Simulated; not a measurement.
One group Y is varied and pulled off as a radical: football cage [(HSn)11(YSn)O14(OH)6]2+, six-coordinate site. All species are isolated molecules in the gas phase. Each species was relaxed from one start; no search for lower structures was made at this level. In the def2 sets, heavy atoms carry core potentials. Strings in code marks are SMILES.

The LUMO from two functionals at the same geometries (PBE-D3(BJ)/def2-SVP), both: PBE-D3(BJ)/def2-SVP and PBE0-D3(BJ)/def2-SVP.

```
species                                                                        PBE-D3(BJ)/def2-SVP (eV)  PBE0-D3(BJ)/def2-SVP (eV)
-----------------------------------------------------------------------------  ------------------------  -------------------------
Y = ethyl (football cage [(HSn)11(ethylSn)O14(OH)6]2+, six-coordinate site)                       -8.21                      -7.42
Y = phenyl (football cage [(HSn)11(phenylSn)O14(OH)6]2+, six-coordinate site)                     -8.16                      -7.38
Y = 2,2,2-trifluoroethyl                                                                          -8.32                      -7.53
Y = cyclopentyl                                                                                   -8.16                      -7.37
Y = but-3-enyl                                                                                    -8.19                      -7.42
Y = methyl (football cage [(HSn)11(methylSn)O14(OH)6]2+, six-coordinate site)                     -8.25                      -7.45
```

Over these rows, drawn at random from the members with no instability flagged (it was tested for open shells, ions and some series alone), PBE minus PBE0-D3(BJ): mean -0.79 eV, from -0.80 eV to -0.78 eV.
